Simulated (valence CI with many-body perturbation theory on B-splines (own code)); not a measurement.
# Ladder of approximations for Es LI

Computed by configuration interaction combined with many-body perturbation theory (CI+MBPT): three valence electrons over a frozen Dirac-Fock core [Kr] 4d10, a basis of 8 s, 8 p, 9 d, 9 f, 6 g, 3 h, 2 i functions for each j, with the one-electron correlation potential Σ1 (screened to all orders), the two-electron term Σ2, the three-electron term Σ3, Breit, model QED; selected single and double excitations, second order for the rest (own B-spline code, finite nucleus).

No measured spectrum was set against this ion. As an estimate, large intervals hold to a few tenths of a per cent, small ones and those within an open d or f shell to about a per cent. Core correlation moves these levels by up to 7800 cm⁻¹, and in measured spectra 5 to 20 % of such shifts remained as error; rates that hang on mixing are uncertain with them. Only levels of the ground parity were solved; by the run's estimate the other parity begins above the list, which can be wrong where configurations are misplaced.

Each rung adds one term. CI alone is the Dirac-Coulomb CI over the frozen core; QED comes last and gives the full result, which names the levels. Energies are above (4f5/2^3) J=9/2 on the same rung, in cm⁻¹.

Levels are named by their leading jj configuration (3d3/2^4 stands for four electrons in 3d with j = 3/2), which in mixed levels can hold well under half, so a name can repeat and another be missing. Letters in brackets count levels of one name in rising energy.

```tsv
Level	CI alone	Σ1	Σ2	Σ3	Breit	QED	Full
(4f5/2^3) J=3/2	66812	+93	-4728	+637	+2982	+8	65804
(4f5/2^3) J=5/2	109730	+183	-5198	+293	+3108	+32	108149
(4f5/2^2 4f7/2) J=11/2 [a]	166086	+1339	+2021	+138	-6030	+645	164198
(4f5/2^2 4f7/2) J=9/2 [a]	201515	+1360	+583	-210	-5111	+634	198771
(4f5/2^2 4f7/2) J=13/2	227638	+1480	+558	+155	-9025	+682	221488
(4f5/2^2 4f7/2) J=5/2 [a]	226065	+1415	-1932	+199	-2793	+648	223603
(4f5/2^2 4f7/2) J=3/2 [a]	226956	+1419	-1926	+1145	-2230	+649	226014
(4f5/2^2 4f7/2) J=7/2 [a]	230331	+1422	-757	-246	-4366	+649	227033
(4f5/2^2 4f7/2) J=15/2	262456	+1515	-1241	+184	-10903	+679	252689
(4f5/2^2 4f7/2) J=7/2 [b]	260213	+1499	-3198	+226	-2772	+672	256640
(4f5/2^2 4f7/2) J=1/2	280831	+1493	-5082	+1182	-2435	+652	276641
(4f5/2^2 4f7/2) J=5/2 [b]	281106	+1466	-5276	+714	-1628	+639	277020
(4f5/2^2 4f7/2) J=3/2 [b]	282127	+1479	-5234	+890	-2150	+648	277760
(4f5/2^2 4f7/2) J=11/2 [b]	287378	+1517	-3981	+893	-6961	+665	279510
(4f5/2^2 4f7/2) J=9/2 [b]	310318	+1655	-5136	+258	-5927	+721	301890
(4f5/2 4f7/2^2) J=13/2 [a]	361712	+2654	+2950	+135	-12088	+1260	356622
(4f5/2 4f7/2^2) J=9/2 [a]	395143	+2735	+1323	-252	-10090	+1282	390140
(4f5/2 4f7/2^2) J=7/2 [a]	398534	+2389	-3925	+464	-5558	+1023	392928
(4f5/2 4f7/2^2) J=15/2	407619	+2793	+1267	+276	-15031	+1307	398229
(4f5/2 4f7/2^2) J=11/2 [a]	406966	+2751	+1667	-470	-11500	+1282	400697
(4f5/2 4f7/2^2) J=7/2 [b]	413477	+2319	-3303	-201	-6914	+1086	406463
(4f5/2 4f7/2^2) J=3/2 [a]	413759	+2768	-116	+1077	-7464	+1286	411310
(4f5/2 4f7/2^2) J=5/2 [a]	435238	+2816	-321	+517	-8513	+1299	431037
(4f5/2 4f7/2^2) J=9/2 [b]	441055	+2766	-2586	+408	-8811	+1271	434102
(4f5/2 4f7/2^2) J=1/2	452376	+2831	-2393	+1570	-7528	+1296	448152
(4f5/2 4f7/2^2) J=11/2 [b]	457465	+2878	-1350	+405	-12212	+1319	448505
(4f5/2 4f7/2^2) J=13/2 [b]	464730	+2841	-1227	+1114	-13839	+1295	454914
(4f5/2 4f7/2^2) J=17/2	477604	+2868	-1976	+400	-17348	+1302	462849
(4f5/2 4f7/2^2) J=3/2 [b]	474109	+2873	-4488	+896	-7540	+1303	467153
(4f5/2 4f7/2^2) J=5/2 [b]	485795	+2864	-3627	+106	-6822	+1290	479607
(4f5/2 4f7/2^2) J=7/2 [c]	513776	+2683	-8200	+482	-6303	+1179	503616
```

The middle columns are the shifts that each term adds.

(1) How does the ionisation energy move along the ladder, and which term matters most?

## Answers

(1) CI alone 2709.1, + Σ1 2713.1, + Σ2 2720.7, + Σ3 2720.8, + Breit 2719.6, + QED 2719.9 eV. The largest step is Σ2, 7.6 eV. NIST lists 2680 ± 140 eV (theoretical).

Time and hardware: the calculation behind this took 1.7 min (wall time) on one thread of Arm Neoverse V1. The host was shared with other jobs.
